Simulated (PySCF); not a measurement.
C$_{2}$H$_{6}$Cl$_{2}$Sn, charge +2, singlet, geometry from GFN2-xTB of the parent state (such geometries of metal compounds can be far from the true shape) (a state made from the parent by changing its charge) (all electrons, no relativity); M062X/STO-3G in PySCF.

Input for PySCF:
```python
from pyscf import gto, scf, dft

mol = gto.M(
    atom='''
C     1.80274258   -1.51892946    0.13022470
Sn   -0.01552912   -0.26777656   -0.05001192
C    -1.95844921   -1.15908069   -0.62853208
Cl    0.45401961    1.44019862   -1.56676734
Cl   -0.32257777    0.82263295    1.98839743
H     1.64728004   -2.25891613    0.90564891
H     2.63055354   -0.87076108    0.39427872
H     1.99607754   -2.00130122   -0.82002828
H    -2.68555220   -0.35840678   -0.70224067
H    -2.26178223   -1.86871977    0.13139445
H    -1.85039202   -1.65314243   -1.58632442
''',
    basis='sto-3g',
    charge=2,
    verbose=5,
)

mf = dft.RKS(mol)
mf.xc = 'm062x'
mf.kernel()
```

**Question.** Write the output that PySCF gives for this input, abridged.

**Answer.** 
```
PySCF version 2.14.0

[INPUT] verbose = 5
[INPUT] max_memory = 4000
[INPUT] num. atoms = 11
[INPUT] num. electrons = 100
[INPUT] charge = 2
[INPUT] spin (= nelec alpha-beta = 2S) = 0
[INPUT] symmetry False subgroup None
[INPUT] Mole.unit = angstrom
[INPUT] Symbol           X                Y                Z      unit          X                Y                Z       unit  Magmom
[...]
[INPUT] ---------------- BASIS SET ----------------
[INPUT] l, kappa, [nprim/nctr], expnt,             c_1 c_2 ...
[INPUT] C
[...]
                                13.045096         0.53532814
                                3.5305122         0.44463454
[...]
                                0.6834831         0.39951283
                                0.2222899         0.70011547
[...]
                                0.6834831         0.60768372
                                0.2222899         0.39195739
[INPUT] Cl
[...]
                                109.5358542       0.5353281423
                                29.64467686       0.4446345422
[...]
                                9.053563477       0.3995128261
                                2.944499834       0.7001154689
[...]
                                0.5940934274      0.2255954336
                                0.232524141       0.900398426
[...]
                                9.053563477       0.6076837186
                                2.944499834       0.3919573931
[...]
                                0.5940934274      0.5951670053
                                0.232524141       0.462001012
[INPUT] H
[...]
                                0.62391373        0.53532814
                                0.1688554         0.44463454
[INPUT] Sn
[...]
                                978.2371611       0.5353281423
                                264.7491522       0.4446345422
[...]
                                109.6946243       0.3995128261
                                35.67609636       0.7001154689
[...]
                                18.043066         0.2175436044
                                6.96157579        0.9166769611
[...]
                                2.174045204       0.0576109534
                                0.9570200509      1.115578745
[...]
                                0.3357601616      -0.1972567438
                                0.1483111678      1.375495512
[...]
                                109.6946243       0.6076837186
[...]
 -1.43739905e+02 -1.02084318e+02 -1.02084253e+02 -2.87053786e+01
 -2.60093132e+01 -2.60092584e+01 -2.60090419e+01 -1.80335723e+01
 -1.80335516e+01 -1.80332958e+01 -1.80331030e+01 -1.80330659e+01
 -1.08479298e+01 -1.08479119e+01 -1.01116347e+01 -1.01113306e+01
 -7.80040047e+00 -7.80009193e+00 -7.79772144e+00 -7.79758335e+00
 -7.79126684e+00 -7.79118768e+00 -4.85068779e+00 -3.71747753e+00
 -3.71597779e+00 -3.71588344e+00 -1.30561554e+00 -1.30083235e+00
 -1.25583040e+00 -1.24757494e+00 -1.24459252e+00 -1.24375059e+00
 -1.21370840e+00 -1.17685878e+00 -1.17113877e+00 -8.91836245e-01
 -8.80015475e-01 -8.76915556e-01 -8.74378356e-01 -8.70868680e-01
 -7.98420591e-01 -7.83481578e-01 -7.78048988e-01 -7.43576906e-01
 -7.36724615e-01 -7.30157890e-01 -6.22418237e-01 -3.24622699e-01
 -2.89234557e-01 -2.52069571e-01 -1.80863645e-01  1.09397533e-01
  1.10858994e-01  1.11573138e-01  1.16997253e-01  1.45362603e-01
  1.47269006e-01]
nelec by numeric integration = 100.0000014503933
E1 = -11045.454828970534  E2 = 3347.780831374126  Ecoul = 3578.059483895899  Exc = -230.27865252177307
cycle= 12 E= -6954.08027431297  delta_E= -2.66e-10  |g|= 3.98e-06  |ddm|= 8.53e-05
[...]
  mo_energy =
[-1.02375005e+03 -1.51188643e+02 -1.43740008e+02 -1.43739933e+02
 -1.43739905e+02 -1.02084318e+02 -1.02084253e+02 -2.87053788e+01
 -2.60093134e+01 -2.60092587e+01 -2.60090421e+01 -1.80335726e+01
 -1.80335518e+01 -1.80332961e+01 -1.80331033e+01 -1.80330661e+01
 -1.08479305e+01 -1.08479123e+01 -1.01116345e+01 -1.01113304e+01
 -7.80040032e+00 -7.80009177e+00 -7.79772128e+00 -7.79758318e+00
 -7.79126668e+00 -7.79118752e+00 -4.85068800e+00 -3.71747773e+00
 -3.71597802e+00 -3.71588364e+00 -1.30561556e+00 -1.30083235e+00
 -1.25583063e+00 -1.24757513e+00 -1.24459274e+00 -1.24375078e+00
 -1.21370849e+00 -1.17685900e+00 -1.17113900e+00 -8.91836292e-01
 -8.80015660e-01 -8.76915759e-01 -8.74378571e-01 -8.70868880e-01
 -7.98420535e-01 -7.83481624e-01 -7.78049054e-01 -7.43576808e-01
 -7.36724604e-01 -7.30157827e-01 -6.22418335e-01 -3.24622780e-01
 -2.89234643e-01 -2.52069791e-01 -1.80863868e-01  1.09397309e-01
  1.10858801e-01  1.11572919e-01  1.16997060e-01  1.45362427e-01
  1.47268842e-01]
nelec by numeric integration = 100.00000145038945
E1 = -11045.454834814987  E2 = 3347.7808372184686  Ecoul = 3578.059489609871  Exc = -230.27865239140243
Extra cycle  E= -6954.08027431308  delta_E= -1.11e-10  |g|= 3.3e-06  |ddm|= 4.89e-05
converged SCF energy = -6954.08027431308
```
